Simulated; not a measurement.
A set of 12 reactions (substitution), with CCSD(T)/CBS values in kJ/mol:

```csv
reaction,ΔE
`C[CH2][Al]([OH])[SH]` + `CC(C)S` → `CCSC(C)C` + `[OH][AlH][SH]`,35.9
`C=CC(=O)OCCCC` + HBr → `CCCCBr` + `C=CC(=O)O`,-25.0
`CNBF` + `BNC` → `BN(C)C` + `NBF`,-12.9
`C#CCS(=O)(=O)c1ccccc1` + `[NH2][SnH3]` → `C#C[NH][SnH3]` + `CS(=O)(=O)c1ccccc1`,13.8
`C[SiH2][CH2][AlH2]` + `N=CS` → `N=CS[CH2][AlH2]` + `C[SiH3]`,42.0
`C[Si](C)(Cl)Cl` + `O[SiH](F)O[SiH2]Cl` → `CO[SiH](F)O[SiH2]Cl` + `C[SiH](Cl)Cl`,115.9
`[CH3][GeH2][CH2]Cl` + `O[SiH2][O][GeH3]` → `CO[SiH2][O][GeH3]` + `Cl[CH2][GeH3]`,95.0
`C=COCc1ccccc1` + CH₃OH → `C=COCOC` + `c1ccccc1`,6.4
`BNC(C)C` + `[NH2][Ga]([Cl])[Cl]` → `CC(C)[NH][Ga]([Cl])[Cl]` + `BN`,4.9
`BCN=C` + H–F → `C=NCF` + BH₃,72.1
`CC(C)CCl` + `O[SiH]([SiH3])Cl` → `CO[SiH]([SiH3])Cl` + `CCCCl`,59.2
`COc1ccc(C(=O)O)cc1` + `CC=N` → `C/C=N/C(=O)O` + `COc1ccccc1`,15.7
```

Computed with an electronic-structure code on PBE0-D4/def2-TZVP structures; ΔE is electronic, products minus reactants. CCSD(T)/CBS adds triple-zeta CCSD(T) − MP2 to the extrapolated MP2 energy (def2 sets, frozen cores). This one scheme is used for every species. Functionals use def2-TZVPP. B3LYP here is the variant with VWN-RPA as its local correlation; programs differ in this. Elements past krypton have def2 core potentials. For Br, Ga, Ge, Sn outer-core shells are correlated without core-valence functions, which leaves a few kJ/mol of doubt a bond. Scalar relativity is left out up to krypton. Each species was taken in one conformer, which may not be the lowest. Close contacts that the SMILES don't draw, and that count in the energies: Al···S 2.51 Å in `N=CS[CH2][AlH2]`.

(1) Give the mean, mean absolute and largest difference (level minus CCSD(T)/CBS, kJ/mol) for: PBE-D4, B3LYP-D4, ωB97X-V, ωB97M-V, B2PLYP, PBE, r2SCAN, HF/def2-TZVPP, MP2/def2-TZVPP, CCSD/def2-TZVPP, CCSD(T)/def2-TZVPP, HF/CBS(def2), MP2/CBS(def2), CCSD/CBS(def2). (Estimate.)

The largest T1 diagnostic in the set is 0.016, for `C/C=N/C(=O)O` (customary mark 0.02).

CCSD(T)/CBS is a level of theory with its own doubt, and the functionals carry their triple-zeta basis error, so these figures describe this set and don't rank the functionals.

Answers

(1) The calculation gave: 
```tsv
level	mean	mean absolute	largest
PBE-D4	-3.1	3.8	-9.3
B3LYP-D4	-4.3	5.7	-12.2
ωB97X-V	-4.1	6.0	-15.6
ωB97M-V	-1.7	3.6	-9.3
B2PLYP	-3.3	4.5	-11.2
PBE	-4.0	5.9	-13.3
r2SCAN	-3.3	4.8	-11.2
HF/def2-TZVPP	-8.9	13.4	-32.3
MP2/def2-TZVPP	1.9	3.1	7.3
CCSD/def2-TZVPP	-1.1	3.2	-7.9
CCSD(T)/def2-TZVPP	-0.7	1.9	-5.8
HF/CBS(def2)	-9.1	13.7	-31.6
MP2/CBS(def2)	2.6	4.5	9.3
CCSD/CBS(def2)	-0.4	1.9	4.7
```

Wall times of runs on species here (2 to 21 atoms): PBE-D4/def2-TZVPP single point (48 runs), 0.2 to 9.5 s each on 2 to 6 threads, plus one NVIDIA H100 GPU for 13 of the runs; wB97X-V/def2-TZVPP single point (48 runs), 0.4 to 21 s each on 2 to 6 threads, plus one NVIDIA H100 GPU for 13 of the runs; wB97M-V/def2-TZVPP single point (48 runs), 0.55 to 24 s each on 2 to 6 threads, plus one NVIDIA H100 GPU for 13 of the runs; PBE0-D4/def2-TZVP vibrational analysis (34 runs), 1.2 s to 5 min each on 2 to 4 threads, plus one NVIDIA H100 GPU for 4 of the runs. They ran on various AMD EPYC, Arm Neoverse and Intel Xeon processors (where recorded). Some hosts and some GPUs were shared, and the program was a development build.
